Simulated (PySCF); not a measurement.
Na$_{2}$, charge +1, doublet, at a GFN2-xTB geometry (such geometries of metal compounds can be far from the true shape) (a state made from the parent by changing its charge; the spin is typed, not shown lowest).

Input for PySCF:
```python
from pyscf import gto, scf, dft

mol = gto.M(
    atom='''
Na   -0.000000   -0.000000   -1.650642
Na    0.000000    0.000000    1.650642
''',
    basis='aug-cc-pvdz',
    charge=1,
    spin=1,
    verbose=4,
)

mf = dft.UKS(mol)
mf.xc = 'b3lyp'
mf.kernel()
```

Question: What does this run give for the number of basis functions, total energy, HOMO energy, <S^2>, nuclear repulsion energy, Mulliken (on the basis functions themselves) charges in atom order?

Answer: 
* **number of basis functions**: 54
* **total energy**: -324.4196 Eh
* **HOMO energy**: -8.56 eV
* **<S^2>**: 0.750
* **nuclear repulsion energy**: 19.3956 Eh
* **Mulliken (on the basis functions themselves) charges in atom order**: Na1 0.50, Na2 0.50

These values belong to the state on which the SCF converged, which isn't shown to be the lowest.
